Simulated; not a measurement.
Results of a calculation; reference values are marked as such.
Rn XVI, 71 electrons, occupied as [Xe] 4f14 5d3. Code: a radial shooting solver on a logarithmic mesh with Libxc functionals. Model: scalar-relativistic Kohn-Sham, PBE, spin-unpolarised, spherical densities, point nucleus.

X-ray form factor f0, the Fourier transform of the density (f0(0) = 71):

sin(theta)/lambda (1/angstrom),f0 (electrons)
0.05,70.726
0.1,69.918
0.15,68.616
0.2,66.882
0.25,64.793
0.3,62.437
0.4,57.269
0.5,51.995
0.6,47.036
0.8,38.697
1,32.299
1.25,26.158
1.5,21.561
2,16.065

Cost: the run behind this took 0.21 s on one thread (processor not recorded).
